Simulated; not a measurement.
Cost and result for the atomization energy of C2H6F2OSi, SMILES `C[SiH](F)OCF` (12 atoms, 11 bonds).

```
atom   x (Å)   y (Å)   z (Å)
  C1   1.626  -0.400  -0.564
 Si2   0.149  -0.972   0.376
  F3   0.366  -0.628   1.924
  O4  -1.249  -0.247  -0.104
  C5  -1.616   1.059   0.104
  F6  -0.762   1.913  -0.561
  H7   2.524  -0.923  -0.228
  H8   1.776   0.674  -0.430
  H9   1.494  -0.594  -1.632
 H10  -0.118  -2.420   0.257
 H11  -2.617   1.209  -0.307
 H12  -1.573   1.329   1.165
```

Charge 0, multiplicity 1. All single points use the PBE0-D4/def2-TZVP geometry. It is one conformer, not always the lowest. Program: an electronic-structure code. All runs use 4 threads of an Arm Neoverse V2 on a shared host. Times are those of one run each, without the atoms' runs, and a repeat can differ threefold. Electronic energies, without spin–orbit coupling; frozen cores. CCSD(T)/CBS adds CCSD(T) − MP2 in def2-TZVPP to the MP2 limit, and its time is that of the two runs behind it. T1 = 0.011. B3LYP takes the VWN-RPA correlation (the form of Gaussian; ORCA's B3LYP/G). HSE06 is the plane-wave form, built on full-range PBE exchange.

CCSD(T)/CBS is a level of theory with its own doubt, some kJ/mol a heavy atom from the limit and from the frozen cores, so smaller differences don't rank the functionals.

| level | functions | wall time | atomization (kcal/mol) | difference from CCSD(T)/CBS | per bond |
| --- | --- | --- | --- | --- | --- |
| LDA (SPW92)/def2-TZVPP | 281 | 1.2 s | 1295.2 | 163.1 | 14.8 |
| HSE06-D4/def2-TZVPP | 281 | 3 s | 1125.6 | -6.5 | -0.6 |
| CAM-B3LYP-D4/def2-TZVPP | 281 | 3.3 s | 1136.2 | 4.1 | 0.4 |
| B3LYP-D4/def2-TZVPP (with forces) | 281 | 4.4 s | 1125.9 | -6.2 | -0.6 |
| r2SCAN-D4/def2-TZVPP (with forces) | 281 | 4.6 s | 1131.9 | -0.2 | 0.0 |
| B2PLYP/def2-TZVPP | 281 | 5.5 s | 1117.9 | -14.2 | -1.3 |
| PBE-QIDH/def2-TZVPP | 281 | 5.5 s | 1120.0 | -12.1 | -1.1 |
| ωB97X-V/def2-TZVPP | 281 | 7.5 s | 1132.7 | 0.6 | 0.0 |
| CCSD(T)/def2-SVP | 118 | 8.5 s | 1062.0 | -70.1 | -6.4 |
| ωB97M-V/def2-TZVPP (with forces) | 281 | 11 s | 1132.6 | 0.5 | 0.0 |
| MP2/def2-QZVPP | 535 | 23 s | 1145.6 | 13.5 | 1.2 |
| CCSD(T)/def2-TZVPP | 281 | 4.9 min | 1102.4 | -29.7 | -2.7 |
| CCSD(T)/CBS(def2) | – | 5.3 min | 1132.1 | 0.0 | 0.0 |

From r2SCAN to r2SCAN0 (25 % exact exchange), in def2-TZVPP and without D4, the atomization energy moves by −20.4 kcal/mol: exact exchange takes away binding that semilocal exchange gives to molecules. In def2-TZVPP, CCSD(T) changes the Hartree–Fock value by +269.5 kcal/mol (the triples alone add +15.4 kcal/mol) and MP2 changes it by +294.8 kcal/mol; breaking electron pairs costs correlation energy, which Hartree–Fock lacks. At CCSD(T), def2-SVP lies −70.1 kcal/mol from the extrapolated value and def2-TZVPP −29.7 kcal/mol: correlation converges slowly with the basis, and small sets miss more of it in the bonded molecule than in its fragments.
